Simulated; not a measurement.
Reactions of `[SiH3]NBS`.

Calculated with an electronic-structure code (gas phase, PBE0-D4/def2-TZVP geometries, no zero-point term in ΔE). CCSD(T)/CBS adds triple-zeta CCSD(T) − MP2 to the extrapolated MP2 energy (def2 sets, frozen cores). This one scheme is used for every species. Functionals use def2-TZVPP. For Se outer-core shells are correlated without core-valence functions, which leaves a few kJ/mol of doubt a bond. Scalar relativity is left out up to krypton. One conformer a species, not always the lowest.

```
                                                           reaction  B2PLYP (eV)  ωB97X-V (eV)  CCSD(T)/CBS(def2) (eV)
                              `[SiH3]NBS` + H₂O → `OBS` + `N[SiH3]`        -0.11         -0.09                   -0.02
                  `[SiH3]NBS` + `NB[SeH]` → `[SiH3]NB[SeH]` + `NBS`         0.00          0.01                    0.00
      `[SiH3]NBS` + `CCC(=N)[SiH3]` → `CCBN[SiH3]` + `N=C([SiH3])S`         0.68          0.74                    0.72
                  `[SiH3]NBS` + `N=C(N)F` → `N=C(F)BS` + `NN[SiH3]`         2.90          2.84                    2.86
                  `[SiH3]NBS` + `BNC=C=C` → `BNBN[SiH3]` + `C=C=CS`        -0.03         -0.04                   -0.07
`[SiH3]NBS` + `O[SiH](F)C[SiH3]` → `[SiH3]BN[SiH3]` + `O[SiH](F)CS`         1.64          1.57                    1.60
      `[SiH3]NBS` + `N=C[O][AlH2]` → `[AlH2][O]/C=N\[SiH3]` + `NBS`        -0.05         -0.04                   -0.01
                  `[SiH3]NBS` + `CS[Si]O` → `CS[Si]O[SiH3]` + `NBS`        -0.53         -0.51                   -0.50
                          `[SiH3]NBS` + ethane → `CCBN[SiH3]` + H₂S         0.82          0.78                    0.77
            `[SiH3]NBS` + `C[SiH]1CO1` → `[SiH3][SiH]1CO1` + `CNBS`         1.29          1.23                    1.29
```

Largest T1 diagnostic: 0.016, for `N=C(F)BS`.

Wall-clock times of runs on species here (3 to 15 atoms): PBE0-D4/def2-TZVPP single point (28 runs), 0.2 to 5.5 s each on 2 to 4 threads; wB97X-V/def2-TZVPP single point (28 runs), 0.45 to 14 s each on 2 to 4 threads; PBE0-D4/def2-TZVP vibrational analysis (20 runs), 0.8 s to 4.3 min each on 2 to 4 threads; CCSD(T)/def2-TZVPP single point (28 runs), 0.3 s to 9.9 min each on 2 to 4 threads, plus one NVIDIA H100 GPU for one of the runs. They ran on various AMD EPYC, Arm Neoverse and Intel Xeon processors (where recorded). Some hosts and some GPUs were shared, so the times are rough. The program was a development build.
